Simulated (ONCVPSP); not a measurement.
## LDA (Perdew-Wang 92) ONCV dataset for actinium, scalar-relativistic all-electron reference.

actinium (Ac), optimised norm-conserving Vanderbilt (ONCV), made with ONCVPSP 4.0.1 (LDA (Perdew-Wang 92), scalar-relativistic). Core [Xe] 4f14 5d10, reference 6s2 6p6 6d1 (charge +2). Waves: 6s: rc 1.70 bohr, ncon 3, nbas 6, qcut 3.1 1/bohr, 3 projectors, debl 3.3 Ha; 6p: rc 2.40 bohr, ncon 4, nbas 8, qcut 4.9 1/bohr, 2 projectors, debl 1.6 Ha; 6d: rc 2.70 bohr, ncon 3, nbas 7, qcut 3.5 1/bohr, 2 projectors, debl 2.8 Ha; f scattering state at 0.17 Ha: rc 2.55 bohr, ncon 4, nbas 8, qcut 5 1/bohr, 2 projectors, debl 0.5 Ha. Local part: polynomial inside 1.35 bohr (lpopt 5, dvloc0 -1 Ha). Core correction: none.

In the f channel the program set the typed energies aside and used -0.455, 0.045 Ha.

Calculated quality:

```json
{
 "Cutoffs needed": "35 Ha and 71 Ha (the cutoffs (Ha) at which the residual kinetic energy of the hardest occupied pseudo-wave falls to 1 and 0.1 mHa per electron)",
 "Ghost test": "ghosts flagged at negative energy: p at -5.1 eV; GHOST(+) flagged for d at 75.4 eV, s at 88.9 eV; a true bound ghost makes a file unfit for plane-wave use",
 "Largest excitation error": "+117 meV (all-electron minus pseudo) for 5f1 6s2 6p6 6d0 7s1, out of 4 test configurations"
}
```

Generation and tests took about 5.5 s on one core of a shared server CPU.
